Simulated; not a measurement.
Program: an electronic-structure code.

Input:

```yaml
crystal:
  periodic: [false, false, false]
  atoms:
    - { symbol: Ge, position_ang: [-0.060821, -0.010257, 0.03748] }
    - { symbol: H, position_ang: [0.38639, -0.148622, 1.493819] }
    - { symbol: F, position_ang: [1.395768, 0.20552, -0.887672] }
    - { symbol: H, position_ang: [-0.886446, 1.25884, -0.181265] }
    - { symbol: C, position_ang: [-0.923427, -1.603136, -0.643068] }
    - { symbol: H, position_ang: [-1.83376, -1.813665, -0.075742] }
    - { symbol: H, position_ang: [-1.188712, -1.469457, -1.693835] }
    - { symbol: H, position_ang: [-0.251393, -2.459522, -0.556417] }
basis:
  gaussian: { orbitals: def2-SVP }
hamiltonian:
  xc: { name: BHLYP }
  dispersion: d4
md:
  timestep: -0.5
  n_steps: 25
  ensemble: nve
  temperature: 1500.0
  initial_velocities: maxwell_boltzmann
  seed: 289777
  masses: [{ species: H, mass: 2.014 }]
```

Run as:

```bash
$ dft run input.yaml --threads 1 --pin off --max-ram 2048MiB --backend cpu --events-out ev --progress --plain --runs-dir out
```

Q: Does this input run?

A: The program refused the input.

```
Error: invalid value for `md.timestep`: must be finite and > 0; got -0.5 fs
```

Run time: the BHLYP-D4/def2-SVP dynamics run behind this (8 atoms in its input) lasted 0.04 s of wall time on one thread of Intel Xeon Platinum 8259CL (Skylake/Cascade Lake). The host was shared with other jobs. The program was a development build.
